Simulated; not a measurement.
I, configuration [Kr] 4d10 5s2 5p4 6p1 (not the ground configuration). Calculated with a radial shooting solver on a logarithmic mesh with Libxc functionals: scalar-relativistic Kohn-Sham, PW91, spin-polarised, spherical densities, finite nucleus; open shells are filled with parallel spins first (spin-orbit coupling, left out, can overturn this in heavy ions); Fermi nuclear charge, rms radius 4.75 fm.

Normalised radial functions P(r) = r R(r), r in bohr:

| r | 4d down | 6s up |
|---|---|---|
| 0.002129 | 0.0000 | 0.0132 |
| 0.003468 | 0.0001 | 0.0191 |
| 0.005649 | 0.0004 | 0.0262 |
| 0.009203 | 0.0015 | 0.0327 |
| 0.01487 | 0.0055 | 0.0337 |
| 0.02423 | 0.0197 | 0.0208 |
| 0.03947 | 0.0646 | -0.0126 |
| 0.0643 | 0.1829 | -0.0508 |
| 0.1039 | 0.4051 | -0.0399 |
| 0.1693 | 0.6168 | 0.0469 |
| 0.2758 | 0.3908 | 0.0690 |
| 0.4492 | -0.4831 | -0.0805 |
| 0.726 | -1.1355 | -0.0806 |
| 1.183 | -0.8131 | 0.1647 |
| 1.927 | -0.2353 | 0.1300 |
| 3.139 | -0.0228 | -0.2564 |
| 5.072 | -0.0005 | -0.4407 |
| 8.263 | 0.0000 | -0.2999 |
| 13.46 | 0.0000 | -0.0541 |
| 21.93 | 0.0000 | -0.0018 |

4d down: eigenvalue -55.853 eV, 1 radial node at r = 0.353 bohr, <r> = 0.919 bohr, 90 % of the charge inside 1.40 bohr. 6s up (empty): eigenvalue -2.639 eV, 5 radial nodes at r = 0.0338, 0.134, 0.357, 0.862, 2.31 bohr, <r> = 6.04 bohr, 90 % of the charge inside 8.91 bohr.

The calculation behind this took 0.42 s (wall time) on one thread (processor not recorded).
